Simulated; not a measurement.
Question: The mean radii <r> (bohr) of the occupied orbitals of an atom or ion are listed with their occupations. Method: Dirac Kohn-Sham, PBE, spin-unpolarised, spherical densities, finite nucleus; Fermi nuclear charge, rms radius of each element as measured or else 0.836 A^(1/3) + 0.57 fm; computed with a radial shooting solver on a logarithmic mesh with Libxc functionals.

| orbital | occ. | <r> |
|---|---|---|
| 1s1/2 | 2 | 0.01302 |
| 2s1/2 | 2 | 0.05380 |
| 2p1/2 | 2 | 0.04333 |
| 2p3/2 | 4 | 0.05398 |
| 3s1/2 | 2 | 0.1402 |
| 3p1/2 | 2 | 0.1314 |
| 3p3/2 | 4 | 0.1505 |
| 3d3/2 | 4 | 0.1295 |
| 3d5/2 | 6 | 0.1351 |
| 4s1/2 | 2 | 0.3039 |
| 4p1/2 | 2 | 0.3015 |
| 4p3/2 | 4 | 0.3387 |
| 4d3/2 | 4 | 0.3341 |
| 4d5/2 | 6 | 0.3451 |
| 4f5/2 | 6 | 0.3313 |
| 4f7/2 | 8 | 0.3367 |
| 5s1/2 | 2 | 0.6273 |
| 5p1/2 | 2 | 0.6498 |
| 5p3/2 | 4 | 0.7296 |
| 5d3/2 | 4 | 0.8099 |
| 5d5/2 | 6 | 0.8380 |
| 6s1/2 | 2 | 1.385 |
| 6p1/2 | 2 | 1.544 |
| 6p3/2 | 3 | 1.791 |
| 5f5/2 | 6 | 1.291 |
| 5f7/2 | 1 | 1.335 |
| 7s1/2 | 2 | 3.554 |

Name the element and its charge.

Answer: Z = 95, americium, charge +1: Am+ in [Hg] 5f(5/2: 6, 7/2: 1) 6p(1/2: 2, 3/2: 3) 7s2. The 1s radius gives Z: for a bare nucleus <r> = (2 gamma + 1)/(2Z) with gamma = sqrt(1 - (Z/c)^2), 0.01285 bohr for Z = 95, and screening makes it slightly larger (0.01302 here). The occupations add up to 94, and the charge is Z minus that.

Time and hardware: the run behind this took 0.28 s (wall time) on one thread (processor not recorded).
